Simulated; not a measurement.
A set of 12 reactions (substitution), with CCSD(T)/CBS values in kJ/mol:

| reaction | ΔE |
| --- | --- |
| `COC(F)CCl` + CH₃OH → `COC(F)OC` + `CCl` | 2.9 |
| `BCO[SiH3]` + HI → `BCI` + `O[SiH3]` | -88.5 |
| `NBC(N)[SiH3]` + H₂S → `NBC(N)S` + SiH₄ | 40.1 |
| `CS[SiH](C)S` + `C1=CN1` → `CN1C=C1` + `CS[SiH2]S` | 68.8 |
| `BOC(=C)N` + HBr → `C=C(N)Br` + `BO` | -12.6 |
| `BCCN` + HCl → `BCCCl` + NH₃ | -21.3 |
| `CCCO[SiH3]` + H₂S → `[SiH3]OCS` + `CC` | 20.5 |
| `FCC([SiH3])Cl` + H–F → `FCC(F)Cl` + SiH₄ | 68.6 |
| `CO[SiH](F)[O][GeH3]` + `CO[SiH2]S` → `CO[SiH2]SC` + `O[SiH](F)[O][GeH3]` | -52.5 |
| `IC(I)I` + HBr → `BrC(I)I` + HI | 16.5 |
| `CCCCC(O)CC` + `[SiH3][SeH]` → `CC[Se][SiH3]` + `CCCCCO` | 19.1 |
| `CBNC[SiH3]` + `O[SiH2]S` → `O[SiH2]SC[SiH3]` + `CBN` | -23.4 |

Isolated molecules relaxed with PBE0-D4/def2-TZVP; ΔE leaves out vibrations. CCSD(T)/CBS adds triple-zeta CCSD(T) − MP2 to the extrapolated MP2 energy (def2 sets, frozen cores). This one scheme is used for every species. DFT in def2-TZVPP. B3LYP here is the variant with VWN-RPA as its local correlation; programs differ in this. Elements past krypton have def2 core potentials. For Br, Ge, I, Se outer-core shells are correlated without core-valence functions, which leaves a few kJ/mol of doubt a bond. Scalar relativity is left out up to krypton. Each species was taken in one conformer, which may not be the lowest. Close contacts that the SMILES don't draw, and that count in the energies: I···B 2.50 Å in `BCI`.

(1) Give the mean, mean absolute and largest difference (level minus CCSD(T)/CBS, kJ/mol) for: r2SCAN-D4, PBE0-D4, ωB97X-V, PBE, PBE0, B3LYP, HF/def2-TZVPP, MP2/def2-TZVPP, SCS-MP2/def2-TZVPP, CCSD/def2-TZVPP, CCSD(T)/def2-TZVPP, HF/def2-QZVPP, MP2/CBS(def2), CCSD/CBS(def2). (Estimate.)

The largest T1 diagnostic in the set is 0.014, for `BOC(=C)N` (customary mark 0.02).

CCSD(T)/CBS is a level of theory with its own doubt, and the functionals carry their triple-zeta basis error, so these figures describe this set and don't rank the functionals.

Results:

(1) The calculation gave: 
| level | mean | mean absolute | largest |
| --- | --- | --- | --- |
| r2SCAN-D4 | -2.0 | 5.2 | -18.3 |
| PBE0-D4 | -1.1 | 4.2 | -10.3 |
| ωB97X-V | 0.3 | 6.9 | 22.6 |
| PBE | -4.0 | 7.1 | -21.7 |
| PBE0 | -2.0 | 6.1 | -16.7 |
| B3LYP | -2.1 | 10.0 | -27.4 |
| HF/def2-TZVPP | 1.0 | 13.7 | 40.7 |
| MP2/def2-TZVPP | -1.7 | 2.4 | -8.3 |
| SCS-MP2/def2-TZVPP | -1.5 | 3.4 | -6.3 |
| CCSD/def2-TZVPP | 1.5 | 5.5 | 14.4 |
| CCSD(T)/def2-TZVPP | 0.3 | 3.7 | -7.4 |
| HF/def2-QZVPP | 1.2 | 13.6 | 40.3 |
| MP2/CBS(def2) | -2.0 | 5.7 | -13.6 |
| CCSD/CBS(def2) | 1.1 | 1.8 | 7.1 |

Wall times of runs on species here (2 to 24 atoms): PBE0-D4/def2-TZVPP single point (44 runs), 0.15 to 12 s each on 2 to 4 threads, plus one NVIDIA H100 GPU for 5 of the runs; wB97X-V/def2-TZVPP single point (44 runs), 0.4 to 16 s each on 2 to 4 threads, plus one NVIDIA H100 GPU for 5 of the runs; MP2/def2-QZVPP single point (32 runs), 4.1 to 57 s each on 2 to 4 threads, plus one NVIDIA H100 GPU for 5 of the runs; PBE0-D4/def2-TZVP vibrational analysis (34 runs), 1.2 s to 4 min each on 2 to 4 threads, plus one NVIDIA H100 GPU for 3 of the runs. They ran on various AMD EPYC, Arm Neoverse and Intel Xeon processors (where recorded). Some hosts and some GPUs were shared with other jobs. The program was a development build.
